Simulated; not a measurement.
Reactions of C$_{4}$H$_{4}$O$_{2}$, SMILES `C#CCC(=O)O`.

Computed with an electronic-structure code on PBE0-D4/def2-TZVP structures; ΔE is electronic, products minus reactants. CBS: MP2 limit from def2 TZ/QZ plus the TZ coupled-cluster correction, frozen cores. This one scheme is used for every species. Functionals use def2-TZVPP. B3LYP here is the variant with VWN-RPA as its local correlation; programs differ in this. One conformer a species, not always the lowest.

```json
{"reaction": "`C#CCC(=O)O` + `C#CN` → `C#CCNC#C` + `O=CO`", "r2SCAN-D4 (eV)": "0.52", "PBE-D4 (eV)": "0.47", "B3LYP-D4 (eV)": "0.46", "B2PLYP (eV)": "0.47"}
{"reaction": "`C#CCC(=O)O` + `O[SiH2][SiH3]` → `O=C(O)O[SiH2][SiH3]` + `C#CC`", "r2SCAN-D4 (eV)": "-0.40", "PBE-D4 (eV)": "-0.35", "B3LYP-D4 (eV)": "-0.37", "B2PLYP (eV)": "-0.32"}
{"reaction": "`C#CCC(=O)O` + `NCS` → `C#CSCN` + `CC(=O)O`", "r2SCAN-D4 (eV)": "-0.43", "PBE-D4 (eV)": "-0.43", "B3LYP-D4 (eV)": "-0.36", "B2PLYP (eV)": "-0.33"}
{"reaction": "`C#CCC(=O)O` + `OCF` → `C#CCOCF` + `O=CO`", "r2SCAN-D4 (eV)": "0.61", "PBE-D4 (eV)": "0.58", "B3LYP-D4 (eV)": "0.57", "B2PLYP (eV)": "0.59"}
{"reaction": "`C#CCC(=O)O` + `O[SiH3]` → `C#CO[SiH3]` + `CC(=O)O`", "r2SCAN-D4 (eV)": "0.51", "PBE-D4 (eV)": "0.48", "B3LYP-D4 (eV)": "0.49", "B2PLYP (eV)": "0.54"}
{"reaction": "`C#CCC(=O)O` + H₂ → `O=CO` + `C#CC`", "r2SCAN-D4 (eV)": "-0.47", "PBE-D4 (eV)": "-0.49", "B3LYP-D4 (eV)": "-0.52", "B2PLYP (eV)": "-0.56"}
{"reaction": "`C#CCC(=O)O` + H₂S → `O=C(O)CS` + `C#C`", "r2SCAN-D4 (eV)": "0.33", "PBE-D4 (eV)": "0.32", "B3LYP-D4 (eV)": "0.31", "B2PLYP (eV)": "0.31"}
{"reaction": "`C#CCC(=O)O` + `F[SiH3]` → `O=C(O)C[SiH2]F` + `C#C`", "r2SCAN-D4 (eV)": "-0.36", "PBE-D4 (eV)": "-0.32", "B3LYP-D4 (eV)": "-0.33", "B2PLYP (eV)": "-0.33"}
```

(1) Give the CCSD(T)/CBS values in the same order. (Best estimate.)

Largest T1 diagnostic: 0.016, for `O=CO`.

Answers

(1) The program gave: 0.50, -0.30, -0.26, 0.62, 0.63, -0.48, 0.28, -0.39 eV.

Wall times of runs on species here (2 to 12 atoms): PBE-D4/def2-TZVPP single point (20 runs), 0.1 to 4.7 s each on 2 to 4 threads, plus one NVIDIA H100 GPU for one of the runs; PBE0-D4/def2-TZVP vibrational analysis (16 runs), 0.15 s to 2.9 min each on 2 to 4 threads. They ran on various AMD EPYC and Arm Neoverse processors (where recorded). Some hosts and some GPUs were shared, and the program was a development build.
